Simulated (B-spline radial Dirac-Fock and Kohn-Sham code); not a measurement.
**Scattering functions of Se²⁷⁺**

System: Se²⁷⁺, configuration 1s2 2s2 2p3.

Input of the calculation (task.json; shells as n, l, electrons):

```json
{"items": [{
  "Z": 34,
  "q": 27,
  "cfg": [[1, 0, 2], [2, 0, 2], [2, 1, 3]],
  "A": 80,
  "rrms": 4.14,
  "do": ["scatter"],
  "s": [0.0, 0.04, 0.05, 0.06, 0.07, 0.09, 0.11, 0.13, 0.16, 0.19, 0.24, 0.29, 0.35, 0.42, 0.52, 0.63, 0.77, 0.94, 1.14, 1.39, 1.69, 2.06, 2.51],
  "pz": [0, 0.1, 0.2, 0.3, 0.4, 0.5, 0.6, 0.8, 1.0, 1.2, 1.4, 1.6, 1.8, 2.0, 2.5, 3.0, 4.0, 5.0, 7.0, 10.0, 15.0, 20.0, 30.0, 40.0, 60.0, 100.0],
  "hv_scatter": [1000, 5000, 8047.8, 20000, 30000, 200000, 500000, 1000000]
}]}
```

Command: `python xray_run.py task.json out`

Model: relativistic Hartree-Fock (Dirac-Fock) wave functions, averaged over the configuration. Program: a radial atomic solver. f₀ is the Fourier transform of the spherical electron density, S the Waller-Hartree incoherent function, and s = sin θ/λ.

```
s (Å⁻¹)     f₀      S
      0  7.000  0.000
   0.04  6.998  0.003
   0.05  6.997  0.004
   0.06  6.995  0.006
   0.07  6.994  0.009
   0.09  6.989  0.015
   0.11  6.984  0.022
   0.13  6.978  0.030
   0.16  6.966  0.046
   0.19  6.952  0.064
   0.24  6.924  0.102
   0.29  6.890  0.149
   0.35  6.841  0.215
   0.42  6.772  0.306
   0.52  6.655  0.461
   0.63  6.502  0.660
   0.77  6.275  0.951
   0.94  5.959  1.343
   1.14  5.548  1.837
   1.39  5.001  2.458
   1.69  4.344  3.153
   2.06  3.597  3.873
   2.51  2.850  4.523
```

f₀ starts at the number of electrons, 7, and has fallen to half at s ≈ 2.12 Å⁻¹. The sum of ⟨r²⟩ over the electrons is 0.1796 bohr².
